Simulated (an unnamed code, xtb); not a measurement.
Species: MnF, charge 0, multiplicity 7. The spin state was set by rule; other spins were not relaxed. SMILES: [F][Mn]

Atoms: Mn1, F2. Bonds: Mn1-F2.

Optimised bond lengths (Å) and angles (degrees) at several levels: GFN-FF with xtb; HF/def2-TZVP with the unnamed code; r2SCAN/def2-TZVP with the unnamed code.

```tsv
coordinate	GFN-FF	HF/def2-TZVP	r2SCAN/def2-TZVP
Mn1-F2	1.674	1.868	1.825
```
